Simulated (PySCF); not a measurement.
Here is a job for PySCF on the radical CH2–O–CH=O, with its C=O bond (C1–O2) stretched to 1.25 times its starting length.
```python
from pyscf import gto, scf, dft

mol = gto.M(
    atom='''
C    -0.879281    0.003510    0.015641
O    -0.803718   -1.265036    0.816965
O     0.170849    0.700151   -0.446594
H    -1.802591    0.513737   -0.288524
C     1.414846    0.280287   -0.206134
H     1.577655   -0.618866    0.359629
H     2.195402    0.891757   -0.608989
''',
    basis='6-31g*',
    charge=0,
    spin=1,
    verbose=3,
)

mf = dft.UKS(mol)
mf.xc = 'pbe0'
mf.kernel()
mo_i, mo_e, stable_i, stable_e = mf.stability(internal=True, external=False, return_status=True, nroots=6, tol=1e-6)
print('internally stable:', stable_i, ' externally stable:', stable_e)
if not stable_i:
    umf = mf.copy()
    umf.scf_summary = {}
    umf.kernel(umf.make_rdm1(mo_i, mf.mo_occ))
```

### Question
What number of basis functions does PBE0/6-31G* run with PySCF give?

### Answer
62

### Question
Give the Mulliken (on the basis functions themselves) charges in atom order at the level PBE0/6-31G*.

### Answer
C1 0.31, O2 -0.49, O3 -0.32, H4 0.21, C5 -0.15, H6 0.23, H7 0.20

These values belong to the state on which the SCF converged, which isn't shown to be the lowest.
